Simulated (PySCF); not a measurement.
How methods differ on the ionisation energy of Po⁺

Po⁺ [Xe] 4f14 5d10 6s2 6p3 (4S) → Po²⁺ [Xe] 4f14 5d10 6s2 6p2 (3P), as a difference of total energies. Computed with PySCF 2.14 in x2c-TZVPPall with one added diffuse shell each of s, p, d, f type (12s8p7d4f, 99 functions), with scalar relativity by spin-free X2C-1e. Correlated levels: valence: [Xe] 4f14 5d10 frozen. The calculations carry no spin-orbit coupling.

```csv
method,ionisation energy (eV)
UHF,17.513
MP2 (valence),17.859
SCS-MP2 (valence),17.751
CCSD (valence),17.869
CCSD(T) (valence),17.888
```

Task: How much does correlation contribute at CCSD(T) (valence)?

Result: 17.888 − (17.513) = 0.375 eV, measured against UHF.

Spin-orbit coupling is strong in these open shells (close to jj coupling). The scalar numbers leave it out and a first-order estimate fails, so it can dominate the gap to the real levels.

Errors of the correlated levels include the incompleteness of this basis and the frozen core.

For comparison: 19.3 ± 1.7 eV (semi-empirical (NIST evaluation); NIST Atomic Spectra Database, ionization energies).
